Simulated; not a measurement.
Values are calculated unless marked as measured or tabulated.
Species: the uranium ion U90+. Configuration: [He] (the NIST ground configuration). Code: a radial shooting solver on a logarithmic mesh with Libxc functionals. Model: scalar-relativistic Kohn-Sham, SCAN, spin-polarised, spherical densities, finite nucleus; meta-GGA in the generalised Kohn-Sham scheme; Fermi nuclear charge, rms radius 5.8571 fm.

Normalised radial functions P(r) = r R(r), r in bohr:

r	1s
0.001511	3.9522
0.001983	4.6339
0.002624	5.3808
0.003444	6.1091
0.004557	6.7923
0.006029	7.3070
0.007914	7.5248
0.01047	7.3305
0.01374	6.6497
0.01819	5.4541
0.02387	3.9700
0.03158	2.4156
0.04179	1.1708
0.05485	0.4346
0.07258	0.1061
0.09526	0.0164
0.126	0.0012
0.1654	0.0000

1s: eigenvalue -129553 eV, 0 radial nodes, <r> = 0.0136 bohr, 90 % of the charge inside 0.0251 bohr.

Empty levels of this run are not shown, since the potential may be unsettled where no density lies.

Run time: the calculation behind this took 0.79 s of wall time on one thread (processor not recorded).
